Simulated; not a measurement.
Relaxation of Ge(vinyl)3(tBu) (C10H18Ge) with RKS PBE-D4/def2-SVP.

```sh
$ dft run in.yaml --threads 4 --pin off --events-out ev --progress --plain --max-ram 6963MiB
```

```yaml
crystal:
  periodic: [false, false, false]
  atoms:
    - {symbol: Ge, position_ang: [0.139000, 0.509200, 0.213960]}
    - {symbol: C, position_ang: [0.140340, 0.547600, 2.187310]}
    - {symbol: C, position_ang: [1.148670, 0.149660, 2.943600]}
    - {symbol: H, position_ang: [-0.763000, 0.909850, 2.662900]}
    - {symbol: H, position_ang: [2.066420, -0.213090, 2.507620]}
    - {symbol: H, position_ang: [1.113270, 0.172500, 4.023480]}
    - {symbol: C, position_ang: [1.986340, 0.527320, -0.483670]}
    - {symbol: C, position_ang: [2.947740, 1.283210, 0.017620]}
    - {symbol: H, position_ang: [2.210610, -0.112170, -1.327920]}
    - {symbol: H, position_ang: [2.766450, 1.935920, 0.857290]}
    - {symbol: H, position_ang: [3.953520, 1.288450, -0.378290]}
    - {symbol: C, position_ang: [-0.828260, 2.120230, -0.389930]}
    - {symbol: C, position_ang: [-0.411900, 2.923280, -1.353190]}
    - {symbol: H, position_ang: [-1.765500, 2.336960, 0.108040]}
    - {symbol: H, position_ang: [0.519580, 2.743960, -1.867190]}
    - {symbol: H, position_ang: [-0.966850, 3.795580, -1.667660]}
    - {symbol: C, position_ang: [-0.834520, -1.160440, -0.444200]}
    - {symbol: C, position_ang: [-2.246850, -1.175260, 0.126650]}
    - {symbol: C, position_ang: [-0.076010, -2.393790, 0.028100]}
    - {symbol: C, position_ang: [-0.896980, -1.137340, -1.965880]}
    - {symbol: H, position_ang: [-2.785490, -2.062790, -0.206700]}
    - {symbol: H, position_ang: [-2.219420, -1.182140, 1.215380]}
    - {symbol: H, position_ang: [-2.801690, -0.297380, -0.201170]}
    - {symbol: H, position_ang: [-0.022030, -2.414480, 1.115760]}
    - {symbol: H, position_ang: [0.940030, -2.394750, -0.364050]}
    - {symbol: H, position_ang: [-0.573300, -3.303650, -0.308880]}
    - {symbol: H, position_ang: [0.104110, -1.135120, -2.393990]}
    - {symbol: H, position_ang: [-1.419370, -0.247000, -2.313570]}
    - {symbol: H, position_ang: [-1.424890, -2.014300, -2.341440]}
basis:
  gaussian: {orbitals: def2-SVP}
hamiltonian: {xc: pbe, dispersion: d4}
scf: {lower_state_search: "off"}
output: {orbitals: {seedname: orbitals}}
relax: {f_tol: 0.03, max_steps: 70}
```

Run time 20 s (4 threads of AMD EPYC 9R45 on a shared host).

Positions (Å) and forces (eV/Å) at steps 1, 2, 3, 4, 5, 7, 9, 10, 11 of 11:

```xyz
29
step=1 energy=-67142.5095 eV
Ge    0.139    0.509    0.214   -0.140   -0.097   -0.040
C     0.140    0.548    2.187   -0.530    0.152   -1.363
C     1.149    0.150    2.944    0.498   -0.200    0.307
H    -0.763    0.910    2.663   -0.676    0.276    0.338
H     2.066   -0.213    2.508    0.802   -0.310   -0.328
H     1.113    0.172    4.023   -0.058    0.024    0.852
C     1.986    0.527   -0.484   -1.440   -0.463    0.040
C     2.948    1.283    0.018    0.407    0.371    0.277
H     2.211   -0.112   -1.328    0.149   -0.497   -0.632
H     2.766    1.936    0.857   -0.096    0.569    0.718
H     3.954    1.288   -0.378    0.780   -0.010   -0.334
C    -0.828    2.120   -0.390    0.216   -1.247    0.773
C    -0.412    2.923   -1.353    0.239    0.337   -0.452
H    -1.766    2.337    0.108   -0.710    0.151    0.376
H     0.520    2.744   -1.867    0.798   -0.109   -0.453
H    -0.967    3.796   -1.668   -0.461    0.683   -0.231
C    -0.835   -1.160   -0.444    0.124    0.182    0.069
C    -2.247   -1.175    0.127    0.559    0.300   -0.036
C    -0.076   -2.394    0.028   -0.045    0.640    0.009
C    -0.897   -1.137   -1.966    0.162    0.315    0.541
H    -2.785   -2.063   -0.207   -0.384   -0.593   -0.215
H    -2.219   -1.182    1.215   -0.120   -0.018    0.704
H    -2.802   -0.297   -0.201   -0.474    0.519   -0.152
H    -0.022   -2.414    1.116    0.101   -0.130    0.689
H     0.940   -2.395   -0.364    0.681   -0.129   -0.205
H    -0.573   -3.304   -0.309   -0.325   -0.631   -0.225
H     0.104   -1.135   -2.394    0.607   -0.014   -0.409
H    -1.419   -0.247   -2.314   -0.315    0.524   -0.346
H    -1.425   -2.014   -2.341   -0.347   -0.596   -0.273
29
step=2 energy=-67142.7476 eV
Ge    0.115    0.497    0.210    0.024   -0.017    0.002
C     0.128    0.516    2.175   -0.062    0.085   -0.361
C     1.163    0.123    2.934    0.062   -0.024    0.015
H    -0.787    0.878    2.665   -0.170    0.040    0.139
H     2.102   -0.228    2.488    0.190   -0.080   -0.086
H     1.128    0.142    4.031   -0.031    0.004    0.218
C     1.953    0.507   -0.486   -0.355   -0.047    0.083
C     2.930    1.274    0.021    0.043    0.044    0.020
H     2.179   -0.147   -1.340    0.071   -0.106   -0.180
H     2.755    1.937    0.878   -0.026    0.150    0.169
H     3.948    1.281   -0.392    0.205   -0.024   -0.083
C    -0.855    2.088   -0.415    0.133   -0.279    0.184
C    -0.405    2.918   -1.369    0.072    0.027   -0.030
H    -1.826    2.293    0.060   -0.192    0.054    0.035
H     0.570    2.763   -1.852    0.159   -0.031   -0.085
H    -0.974    3.797   -1.700   -0.131    0.164   -0.061
C    -0.839   -1.159   -0.441    0.220    0.357    0.141
C    -2.254   -1.146    0.148    0.194   -0.062   -0.117
C    -0.048   -2.376    0.053   -0.169    0.149   -0.091
C    -0.880   -1.105   -1.973   -0.046   -0.055    0.233
H    -2.810   -2.043   -0.184   -0.167   -0.179   -0.045
H    -2.238   -1.154    1.252   -0.012   -0.009    0.186
H    -2.826   -0.261   -0.180   -0.115    0.140   -0.053
H     0.016   -2.400    1.155    0.017   -0.013    0.181
H     0.982   -2.386   -0.344    0.176   -0.018   -0.066
H    -0.542   -3.309   -0.277   -0.071   -0.228   -0.051
H     0.132   -1.103   -2.413    0.167   -0.007   -0.093
H    -1.407   -0.205   -2.335   -0.083    0.143   -0.071
H    -1.411   -1.990   -2.368   -0.103   -0.179   -0.134
29
step=3 energy=-67142.7616 eV
Ge    0.119    0.511    0.215    0.023    0.109    0.018
C     0.139    0.538    2.175   -0.041   -0.148    0.038
C     1.177    0.126    2.930   -0.042   -0.041    0.020
H    -0.798    0.847    2.681    0.097    0.029   -0.018
H     2.125   -0.216    2.477   -0.024    0.044    0.019
H     1.127    0.097    4.036    0.010    0.039   -0.070
C     1.949    0.524   -0.489    0.005    0.029    0.002
C     2.937    1.290    0.016    0.001   -0.042    0.004
H     2.175   -0.132   -1.352    0.029   -0.004    0.049
H     2.766    1.974    0.867    0.019   -0.048   -0.016
H     3.968    1.264   -0.385   -0.064    0.036   -0.019
C    -0.847    2.097   -0.411   -0.166   -0.039   -0.093
C    -0.375    2.941   -1.350   -0.090   -0.032   -0.076
H    -1.873    2.257   -0.011    0.189    0.033   -0.050
H     0.627    2.807   -1.800   -0.053    0.039    0.078
H    -0.977    3.788   -1.736    0.090   -0.041    0.080
C    -0.834   -1.140   -0.430   -0.055   -0.089   -0.025
C    -2.258   -1.153    0.149   -0.010    0.034    0.028
C    -0.056   -2.372    0.057    0.030   -0.002    0.020
C    -0.890   -1.111   -1.965    0.016    0.032   -0.017
H    -2.811   -2.060   -0.187    0.032    0.026    0.003
H    -2.251   -1.164    1.259   -0.008    0.002   -0.016
H    -2.846   -0.270   -0.180    0.002   -0.017    0.011
H     0.016   -2.401    1.165    0.004   -0.003   -0.017
H     0.978   -2.396   -0.347   -0.014   -0.002    0.010
H    -0.560   -3.310   -0.271    0.008    0.040    0.006
H     0.123   -1.117   -2.419   -0.017    0.003    0.001
H    -1.421   -0.211   -2.341    0.012   -0.015    0.000
H    -1.428   -2.007   -2.354    0.017    0.026    0.028
29
step=4 energy=-67142.7639 eV
Ge    0.113    0.505    0.210   -0.034   -0.069   -0.014
C     0.129    0.517    2.170   -0.033    0.065    0.075
C     1.170    0.118    2.926    0.030    0.122    0.054
H    -0.790    0.875    2.678    0.082   -0.061   -0.036
H     2.123   -0.214    2.475   -0.058   -0.033    0.018
H     1.140    0.147    4.034   -0.022   -0.049   -0.118
C     1.945    0.516   -0.488    0.041    0.003    0.020
C     2.931    1.285    0.017    0.009    0.019   -0.047
H     2.175   -0.139   -1.350   -0.003    0.048    0.015
H     2.764    1.953    0.882    0.012   -0.025   -0.048
H     3.952    1.292   -0.413   -0.067   -0.027    0.053
C    -0.859    2.080   -0.434   -0.072    0.070    0.017
C    -0.377    2.934   -1.358    0.022    0.213    0.124
H    -1.868    2.268   -0.007    0.118   -0.033   -0.088
H     0.640    2.820   -1.780   -0.100   -0.040   -0.017
H    -0.944    3.831   -1.685    0.059   -0.189   -0.004
C    -0.836   -1.147   -0.431   -0.029   -0.087   -0.033
C    -2.260   -1.159    0.147   -0.020    0.023    0.023
C    -0.056   -2.376    0.058    0.022   -0.021    0.015
C    -0.890   -1.118   -1.966    0.004    0.007   -0.031
H    -2.812   -2.068   -0.189    0.033    0.032    0.006
H    -2.256   -1.169    1.258   -0.002    0.002   -0.028
H    -2.850   -0.278   -0.184    0.014   -0.023    0.011
H     0.016   -2.403    1.166    0.000    0.000   -0.029
H     0.980   -2.399   -0.344   -0.026    0.000    0.012
H    -0.558   -3.316   -0.269    0.014    0.042    0.010
H     0.125   -1.122   -2.419   -0.027    0.002    0.010
H    -1.420   -0.218   -2.344    0.015   -0.024    0.008
H    -1.425   -2.014   -2.357    0.019    0.033    0.024
29
step=5 energy=-67142.7184 eV rejected
Ge    0.098    0.498    0.195   -0.003    0.122    0.031
C     0.138    0.536    2.145    0.151   -0.079    0.058
C     1.164    0.114    2.905    0.269   -0.105   -0.019
H    -0.753    0.902    2.678   -0.180    0.084   -0.015
H     2.125   -0.278    2.513   -0.218    0.102   -0.158
H     1.104    0.142    4.001   -0.037    0.010    0.274
C     1.912    0.516   -0.509    0.243    0.069    0.075
C     2.907    1.280   -0.022    0.090    0.222    0.189
H     2.174   -0.134   -1.361   -0.130   -0.091   -0.094
H     2.807    1.980    0.833   -0.203   -0.161   -0.091
H     3.912    1.254   -0.462    0.218   -0.029   -0.117
C    -0.865    2.061   -0.462    0.085    0.172   -0.129
C    -0.332    2.983   -1.287    0.190   -0.006   -0.078
H    -1.918    2.203   -0.162   -0.075   -0.060    0.077
H     0.713    2.953   -1.656   -0.102   -0.157    0.150
H    -0.918    3.839   -1.645   -0.163    0.187   -0.063
C    -0.832   -1.147   -0.427    0.093    0.240    0.082
C    -2.242   -1.179    0.145   -0.478   -0.035    0.137
C    -0.059   -2.353    0.082    0.238   -0.405    0.117
C    -0.894   -1.115   -1.949    0.016   -0.062   -0.428
H    -2.749   -2.110   -0.192   -0.100   -0.041    0.016
H    -2.263   -1.188    1.255    0.085    0.005   -0.006
H    -2.880   -0.333   -0.189    0.100    0.019   -0.040
H    -0.022   -2.381    1.191   -0.007    0.022   -0.002
H     0.992   -2.401   -0.278   -0.058    0.090   -0.058
H    -0.558   -3.291   -0.251    0.004   -0.076   -0.008
H     0.106   -1.117   -2.433    0.006   -0.018    0.100
H    -1.433   -0.224   -2.331   -0.024    0.026    0.044
H    -1.434   -2.011   -2.327   -0.012   -0.045   -0.044
29
step=7 energy=-67142.7718 eV
Ge    0.107    0.504    0.202    0.012    0.014    0.012
C     0.129    0.533    2.162   -0.001   -0.003   -0.005
C     1.168    0.127    2.917   -0.005    0.001    0.002
H    -0.788    0.886    2.671    0.003    0.001    0.003
H     2.111   -0.228    2.466    0.001   -0.001   -0.003
H     1.129    0.137    4.021   -0.001    0.001   -0.001
C     1.938    0.519   -0.498   -0.007    0.005   -0.003
C     2.928    1.277    0.011    0.001    0.004   -0.005
H     2.163   -0.122   -1.371    0.003   -0.001    0.004
H     2.767    1.941    0.878    0.003   -0.006    0.004
H     3.948    1.273   -0.413   -0.001    0.001   -0.002
C    -0.863    2.079   -0.444    0.000   -0.005    0.000
C    -0.358    2.964   -1.325    0.000    0.006    0.000
H    -1.892    2.235   -0.068   -0.002    0.000   -0.008
H     0.667    2.863   -1.724    0.001   -0.003    0.003
H    -0.938    3.833   -1.682    0.003    0.002    0.003
C    -0.838   -1.153   -0.429    0.000   -0.007   -0.011
C    -2.258   -1.161    0.155    0.000   -0.001   -0.001
C    -0.050   -2.376    0.063   -0.002    0.000   -0.002
C    -0.892   -1.125   -1.964   -0.002   -0.005    0.016
H    -2.810   -2.071   -0.174    0.000   -0.004   -0.002
H    -2.249   -1.166    1.265    0.001    0.001    0.002
H    -2.849   -0.282   -0.178   -0.003    0.000    0.002
H     0.024   -2.400    1.170    0.000    0.004    0.001
H     0.984   -2.393   -0.341    0.001   -0.003    0.001
H    -0.548   -3.318   -0.260   -0.001   -0.001   -0.001
H     0.121   -1.127   -2.417    0.004    0.000   -0.006
H    -1.425   -0.228   -2.342   -0.003    0.004   -0.003
H    -1.425   -2.022   -2.352   -0.004   -0.007   -0.003
29
step=9 energy=-67142.7728 eV
Ge    0.100    0.507    0.189    0.006    0.006    0.007
C     0.124    0.548    2.148    0.005   -0.009   -0.001
C     1.158    0.130    2.903   -0.012    0.006   -0.024
H    -0.786    0.917    2.658   -0.004    0.007    0.003
H     2.094   -0.242    2.451    0.007   -0.003    0.005
H     1.122    0.147    4.007    0.003   -0.002    0.018
C     1.930    0.528   -0.513    0.011   -0.004   -0.007
C     2.927    1.267    0.009   -0.022    0.002    0.001
H     2.148   -0.092   -1.403   -0.002    0.006    0.009
H     2.774    1.908    0.896    0.007   -0.006   -0.001
H     3.945    1.268   -0.421    0.009    0.001   -0.001
C    -0.870    2.076   -0.471   -0.003    0.043   -0.039
C    -0.330    2.999   -1.291    0.040   -0.073    0.043
H    -1.926    2.197   -0.158    0.038    0.003   -0.015
H     0.722    2.931   -1.627   -0.062    0.000    0.019
H    -0.904    3.868   -1.655   -0.017    0.031   -0.014
C    -0.839   -1.159   -0.428   -0.008   -0.012   -0.012
C    -2.256   -1.173    0.166    0.003    0.003    0.002
C    -0.042   -2.375    0.069    0.003    0.004   -0.003
C    -0.905   -1.144   -1.963    0.004    0.002    0.015
H    -2.804   -2.088   -0.154    0.001   -0.002    0.000
H    -2.239   -1.171    1.276    0.000    0.000   -0.001
H    -2.855   -0.301   -0.168   -0.001   -0.001    0.001
H     0.040   -2.388    1.175   -0.001    0.001   -0.002
H     0.988   -2.392   -0.344   -0.001   -0.002    0.001
H    -0.539   -3.321   -0.243    0.000    0.000    0.001
H     0.105   -1.143   -2.423    0.000    0.000   -0.003
H    -1.447   -0.254   -2.345   -0.002    0.000   -0.001
H    -1.435   -2.048   -2.339   -0.002   -0.002   -0.002
29
step=10 energy=-67142.7730 eV
Ge    0.100    0.507    0.187    0.001    0.004    0.000
C     0.123    0.551    2.146    0.004   -0.004   -0.001
C     1.155    0.129    2.902   -0.006    0.005   -0.015
H    -0.785    0.926    2.655   -0.003    0.003    0.001
H     2.089   -0.248    2.452    0.002   -0.004    0.003
H     1.118    0.147    4.006    0.002   -0.001    0.011
C     1.929    0.530   -0.516    0.006   -0.001   -0.005
C     2.928    1.266    0.009   -0.009   -0.013    0.012
H     2.146   -0.086   -1.409   -0.002    0.005    0.004
H     2.777    1.901    0.901    0.002    0.002   -0.005
H     3.945    1.267   -0.421    0.005    0.005   -0.004
C    -0.870    2.076   -0.475   -0.004    0.029   -0.019
C    -0.327    3.003   -1.288    0.021   -0.042    0.026
H    -1.927    2.195   -0.166    0.029    0.001   -0.012
H     0.725    2.937   -1.620   -0.040    0.000    0.013
H    -0.901    3.873   -1.652   -0.009    0.016   -0.009
C    -0.839   -1.160   -0.428   -0.002   -0.004   -0.004
C    -2.255   -1.175    0.168    0.003    0.001    0.001
C    -0.040   -2.374    0.068    0.001    0.002   -0.002
C    -0.907   -1.146   -1.963    0.002    0.002    0.008
H    -2.802   -2.091   -0.150    0.000   -0.002    0.000
H    -2.236   -1.171    1.278    0.000    0.000    0.000
H    -2.856   -0.304   -0.166   -0.001    0.000    0.000
H     0.043   -2.387    1.175    0.000    0.000    0.000
H     0.990   -2.391   -0.345    0.000    0.000    0.000
H    -0.537   -3.322   -0.242    0.000   -0.001    0.000
H     0.102   -1.144   -2.425    0.000    0.000   -0.001
H    -1.451   -0.257   -2.344   -0.001    0.000    0.000
H    -1.437   -2.052   -2.337   -0.001   -0.001   -0.001
29
step=11 energy=-67142.7732 eV
Ge    0.099    0.510    0.181   -0.006   -0.009   -0.001
C     0.120    0.560    2.140   -0.001    0.008    0.005
C     1.145    0.127    2.900    0.003   -0.006    0.006
H    -0.782    0.953    2.646    0.008   -0.004   -0.004
H     2.074   -0.269    2.453   -0.010    0.004    0.002
H     1.107    0.150    4.004    0.000    0.001   -0.009
C     1.929    0.532   -0.520   -0.001    0.007    0.001
C     2.931    1.256    0.015    0.002    0.009   -0.009
H     2.141   -0.069   -1.424    0.000    0.001    0.000
H     2.785    1.879    0.915   -0.002   -0.006    0.000
H     3.947    1.264   -0.421   -0.002   -0.007    0.007
C    -0.872    2.077   -0.485    0.000   -0.014    0.013
C    -0.323    3.013   -1.282   -0.029    0.029   -0.018
H    -1.932    2.190   -0.189   -0.001   -0.002    0.001
H     0.732    2.953   -1.602    0.020    0.001   -0.004
H    -0.897    3.885   -1.647    0.013   -0.019    0.008
C    -0.838   -1.162   -0.429    0.004    0.011    0.010
C    -2.251   -1.180    0.175    0.001   -0.004   -0.001
C    -0.033   -2.372    0.067   -0.002    0.000    0.000
C    -0.913   -1.151   -1.962   -0.003    0.000   -0.008
H    -2.795   -2.100   -0.138   -0.001    0.001    0.001
H    -2.226   -1.173    1.284    0.001    0.000    0.001
H    -2.857   -0.312   -0.158    0.000    0.001   -0.001
H     0.055   -2.382    1.173    0.001   -0.001    0.002
H     0.995   -2.388   -0.351    0.001    0.002   -0.002
H    -0.529   -3.322   -0.238    0.000   -0.002    0.000
H     0.093   -1.146   -2.430    0.000    0.000    0.002
H    -1.462   -0.265   -2.343    0.001    0.000    0.001
H    -1.441   -2.059   -2.333    0.002    0.001    0.000
```
